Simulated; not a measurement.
Polarisability of the einsteinium ion Es4+, [Rn] 5f9, at imaginary frequency. Calculated with a radial shooting solver on a logarithmic mesh with Libxc functionals: scalar-relativistic Kohn-Sham, LB94 model potential, spin-polarised, spherical densities, finite nucleus; open shells are filled with parallel spins first (spin-orbit coupling, left out, can overturn this in heavy ions); Fermi nuclear charge, rms radius 5.85 fm (estimated from 0.836 A^(1/3) + 0.57 fm). Response by self-consistent Sternheimer equations with the Hartree and adiabatic LDA kernel, the relativistic mass of each level held fixed and spin-orbit coupling left out.

w (hartree),alpha1(iw) (bohr^3)
0.00266,5.568
0.0143,5.567
0.0360,5.563
0.0697,5.550
0.118,5.518
0.186,5.447
0.280,5.308
0.413,5.056
0.605,4.636
0.892,3.996
1.35,3.122
2.12,2.112
3.59,1.170
6.94,0.4747
17.5,0.1100

Static values: alpha1 = 5.568 bohr^3 (0.8251 angstrom^3; uncoupled 11.27). C6 = 37.41, triple-dipole C9 = 145.0 atomic units. One-pole (London) frequency 4 C6 / (3 alpha1^2) = 1.609 hartree, against 2.131 for minus the highest occupied eigenvalue.

Timing: the run behind this needed 2.2 s of wall time on one thread (processor not recorded).
